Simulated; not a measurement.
Reactions of CH4BNO2 (`NB(O)C=O`).

Gas-phase electronic energies from the program, PBE0-D4/def2-TZVP geometries. CCSD(T)/CBS is the MP2 limit (def2-TZVPP, def2-QZVPP) plus CCSD(T) − MP2 in def2-TZVPP, frozen cores. This one scheme is used for every species. Functionals use def2-TZVPP. For Br, Se outer-core shells are correlated without core-valence functions, which leaves a few kJ/mol of doubt a bond. Scalar relativity is left out up to krypton. One conformer a species, not always the lowest.

```csv
reaction,CCSD/CBS(def2) (eV),r2SCAN-D4 (eV),ωB97X-V (eV),CCSD(T)/CBS(def2) (eV)
`NB(O)C=O` + `C=CN[SiH3]` → `C=CN([SiH3])C=O` + `NBO`,-0.42,-0.55,-0.48,-0.46
`NB(O)C=O` + `CC1C=C1` → `NB(O)C1C=C1` + acetaldehyde,-0.26,-0.29,-0.25,-0.26
`NB(O)C=O` + `B[SiH2]C` → `BB(N)O` + `C[SiH2]C=O`,0.26,0.26,0.26,0.25
`NB(O)C=O` + `N[SiH]([SeH])Br` → `NB(O)[SeH]` + `N[SiH](Br)C=O`,0.41,0.38,0.39,0.40
`NB(O)C=O` + `CC(C)[SiH3]` → `O=CB(O)[SiH3]` + `CC(C)N`,1.89,1.89,1.83,1.86
`NB(O)C=O` + `NC(F)[SiH3]` → `O=CNC(F)[SiH3]` + `NBO`,-0.37,-0.52,-0.45,-0.38
`NB(O)C=O` + `CB(C)CN` → `NCB(N)O` + `CB(C)C=O`,-0.03,-0.06,-0.04,-0.03
```

Largest T1 diagnostic: 0.016, for `O=CB(O)[SiH3]`.

Wall-clock times of runs on species here: PBE0-D4/def2-TZVP vibrational analysis (17 runs), 21 s to 4.7 min each. They ran on 2 to 4 threads of various AMD EPYC, Arm Neoverse and Intel Xeon processors (where recorded), plus one NVIDIA H100 GPU for one of the runs. Some shared hosts and GPUs; development build.
